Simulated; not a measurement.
Results at the PBE0-D4/def2-TZVP geometry: HOMO–LUMO gap (PBE0/def2-TZVPP) 6.69 eV; HOMO–LUMO gap (B3LYP/def2-TZVPP) 6.31 eV; LUMO energy (B3LYP/def2-TZVPP) -1.06 eV.

Each molecule was computed in one conformer, which needn't be the lowest.

Which molecule gave them?
A. `O[SiH](O)/C=C\[SiH2]Cl`
B. `O[Si@@H](F)N[Si@@H](O)F`
C. `C=C[Si@H](O)[Si@@H](O)Cl`
D. `C[SiH](O)[Si](O)(O)O`

C. The others give `O[SiH](O)/C=C\[SiH2]Cl`: 6.84, 6.43, -1.57; `O[Si@@H](F)N[Si@@H](O)F`: 9.01, 8.38, 0.13; `C[SiH](O)[Si](O)(O)O`: 7.61, 7.21, -0.10.

B3LYP here is the variant with VWN-RPA as its local correlation; programs differ in this.

Wall times of runs on species here: PBE0-D4/def2-TZVP relaxation (4 runs), 34 to 75 s each. They ran on one NVIDIA H100 GPU, with 2 threads of AMD EPYC 7R13. Shared hosts and GPUs; development build.
